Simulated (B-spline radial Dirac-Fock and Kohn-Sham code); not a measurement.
**Np: non-radiative channels of the N2 vacancy**

System: atomic neptunium in the configuration [Rn] 5f4 6d1 7s2.

Input of the calculation (task.json; shells as n, l, electrons):

```json
{"items": [{
  "Z": 93,
  "q": 0,
  "cfg": [[1, 0, 2], [2, 0, 2], [2, 1, 6], [3, 0, 2], [3, 1, 6], [3, 2, 10], [4, 0, 2], [4, 1, 6], [4, 2, 10], [4, 3, 14], [5, 0, 2], [5, 1, 6], [5, 2, 10], [5, 3, 4], [6, 0, 2], [6, 1, 6], [6, 2, 1], [7, 0, 2]],
  "A": 237,
  "rrms": 5.7436,
  "do": ["binding", "quiet", "decay"],
  "holes": ["K", "L1", "L2", "L3", "M1", "M2", "M3", "M4", "M5", "N1", "N2", "N3", "N4", "N5", "N6", "N7"]
}]}
```

Launch: `python xray_run.py task.json out`

These are calculated numbers from a radial B-spline solver; the model is independent-particle rates on relativistic LDA orbitals of the hole state (multipoles up to L = 3, Coulomb Auger matrix elements, transition energies from Dirac-Fock). Kinetic energies are configuration averages from the vacuum level; the two-hole energies are estimated from single-hole states.

| transition | kinetic energy (eV) | width (meV) | share (%) |
| --- | --- | --- | --- |
| N2-N3O3 | 4.21 | 314 | 2.4 |
| N2-N4N6 | 64.17 | 1130 | 8.6 |
| N2-N4N7 | 72.22 | 2910 | 22.0 |
| N2-N5N6 | 106.4 | 759 | 5.7 |
| N2-N3O4 | 109.1 | 243 | 1.8 |
| N2-N3O5 | 118.4 | 369 | 2.8 |
| N2-N5N7 | 120.4 | 210 | 1.6 |
| N2-N4O1 | 146.0 | 733 | 5.5 |
| N2-N5O1 | 191.2 | 114 | 0.9 |
| N2-N4O2 | 215.8 | 596 | 4.5 |
| N2-N5O2 | 260.5 | 488 | 3.7 |
| N2-N4O3 | 275.5 | 725 | 5.5 |
| N2-N4O4 | 381.4 | 394 | 3.0 |
| N2-N4O5 | 390.0 | 576 | 4.4 |
| N2-N4P1 | 448.1 | 143 | 1.1 |
| N2-N6N7 | 475.9 | 216 | 1.6 |
| N2-N4P3 | 481.9 | 111 | 0.8 |
| N2-N6O1 | 550.5 | 105 | 0.8 |
| N2-N6O2 | 620.1 | 404 | 3.1 |
| N2-N7O2 | 631.3 | 619 | 4.7 |
| N2-N6O4 | 785.6 | 121 | 0.9 |
| N2-N6O5 | 794.5 | 109 | 0.8 |
| N2-N7O4 | 796.8 | 264 | 2.0 |
| N2-O2O5 | 936.9 | 101 | 0.8 |

Coster-Kronig rates are the weakest part of this model and often come out 1.5 to 2.5 times too large. Super-Coster-Kronig decay this fast strains the one-particle picture, and such widths tend to come out too large. The listed channels hold 89 % of the non-radiative rate. Summed by principal shells, of 13.2 eV in all: NNO 50.5 %, NNN 39.9 %, NNP 5.7 %, NOO 3.1 %, NOP 0.6 %, NNQ 0.2 %.
